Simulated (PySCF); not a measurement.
# Excitation energy of Rn⁺ by level of theory

Rn⁺ [Xe] 4f14 5d10 6s2 6p5 (2P) → Rn⁺ [Xe] 4f14 5d10 6s1 6p5 6d1 (high-spin determinant), as a difference of total energies. Computed with PySCF 2.14 in aug-cc-pVQZ-PP with ECP60MDF (7s7p5d3f2g, 92 functions), with a scalar-relativistic core potential. Correlated levels: valence: 5s2 5p6 5d10 frozen. The calculations carry no spin-orbit coupling.

```csv
method,excitation energy (cm⁻¹)
UHF,220670
LDA,216730
PBE,213220
PBE0,216820
r2SCAN,216680
r2SCAN0,219190
M06-L,215780
MN15,222810
PBEsol,214460
MP2 (valence),213940
SCS-MP2 (valence),213350
```

The upper state lies above the first ionisation limit, where it may autoionise and the basis confines it.

The promoted electron is Rydberg-like, and one or two diffuse shells describe it only roughly, which tends to raise the upper state.

One determinant can mix LS terms or lose the atom's symmetry, so its energy needn't be that of a pure term.
